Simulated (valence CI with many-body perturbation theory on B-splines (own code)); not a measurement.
**Hyperfine factors and g values of Cm XXVI**

Method: configuration interaction combined with many-body perturbation theory (CI+MBPT): three valence electrons over a frozen Dirac-Fock core [Xe] 4f14, a basis of 7 s, 7 p, 8 d, 6 f, 4 g, 1 h functions for each j, with the one-electron correlation potential Σ1 (screened to all orders), the two-electron term Σ2, the three-electron term Σ3, Breit, model QED; selected single and double excitations, second order for the rest, scaled by the run's own slope (own B-spline code, finite nucleus).

No measured spectrum was set against this ion. As an estimate, terms of the open shell hold to 2 to 4 % of their energy, and close levels can change places. Excitations out of the core, of the other parity, are not computed and may begin above about 88.5 eV (a cautious bound); beyond it only levels of the ground parity were kept, without lifetimes.

A/g_I is the dipole constant over the nuclear g factor μ/I (μ in nuclear magnetons, uniformly magnetised nucleus), B/Q the quadrupole constant per barn. Both hold the static response of the core; the bare values leave it out. Large factors of s and p1/2 electrons are usually good to 5 to 10 %; those of open d and f shells near neutrality can be off by tens of per cent, and small factors of p3/2, d and f electrons come from cancelling terms and can be off by a factor of two or in sign, in half-filled shells by more. B is blank for J = 1/2, where it vanishes, and for nearly pure S terms. Energies count from the lowest level.

Levels are named by their leading jj configuration (3d3/2^4 stands for four electrons in 3d with j = 3/2), which in mixed levels can hold well under half, so a name can repeat and another be missing. Letters in brackets count levels of one name in rising energy.

```csv
Level,E (cm⁻¹),g,A/g_I (MHz),A/g_I bare,B/Q (MHz/b),B/Q bare
(5d3/2^3) J=3/2,0,0.713,17300,16000,-11900,-10900
(5d3/2^2 5d5/2) J=5/2 [a],99482,1.058,8490,8960,-6490,-6040
(5d3/2^2 5d5/2) J=3/2,110630,1.191,5810,7090,-2200,-1990
(5d3/2^2 5d5/2) J=7/2,119440,1.050,9250,9780,4220,3670
(5d3/2^2 5d5/2) J=9/2,120610,1.044,9620,10200,12400,11000
(5d3/2^2 5d5/2) J=1/2,120810,1.839,-12100,-7750,,
(5d3/2^2 5d5/2) J=5/2 [b],162770,1.266,4020,5690,19100,17100
(5d3/2 5d5/2^2) J=7/2 [a],217000,1.120,6440,7150,-1570,-1480
(5d3/2 5d5/2^2) J=9/2,226290,1.140,6610,7540,2950,2450
(5d3/2 5d5/2^2) J=3/2 [a],234170,1.124,7560,8510,-11400,-10300
(5d3/2 5d5/2^2) J=1/2,239600,1.493,-5730,-3570,,
(5d3/2 5d5/2^2) J=5/2 [a],242380,1.286,953,2310,14400,13100
(5d3/2 5d5/2^2) J=11/2,244970,1.089,7920,8590,24300,22000
(5d3/2 5d5/2^2) J=5/2 [b],258480,1.098,8400,9230,-5240,-4750
(5d3/2 5d5/2^2) J=7/2 [b],260520,1.094,8140,8890,5230,4870
(5d3/2 5d5/2^2) J=3/2 [b],296440,0.901,14300,14300,15300,13900
(5d5/2^3) J=9/2,343080,1.163,5160,6070,1840,1700
(5d5/2^3) J=3/2,367620,1.126,5870,6550,1360,1250
(5d5/2^3) J=5/2,387750,1.169,5130,6090,1710,1590
(5d3/2^2 6s) J=3/2,1288700,0.507,-105000,-98700,798,740
(5d3/2^2 6s) J=5/2,1295200,1.028,136000,129000,567,535
(5d3/2^2 6s) J=1/2,1333300,2.113,618000,583000,,
(5d3/2 5d5/2 6s) J=7/2,1402000,1.219,92900,88500,4400,3810
(5d3/2 5d5/2 6s) J=5/2 [a],1406400,0.998,-62500,-57800,3780,3250
(5d3/2 5d5/2 6s) J=3/2,1421900,1.466,49600,48200,8390,7490
(5d3/2 5d5/2 6s) J=5/2 [b],1422300,1.295,114000,109000,-5810,-5420
```

The calculation behind this took 1.9 min of wall time on one thread of Intel Xeon at 2.3 GHz. The host was shared with other jobs, which can slow a run.
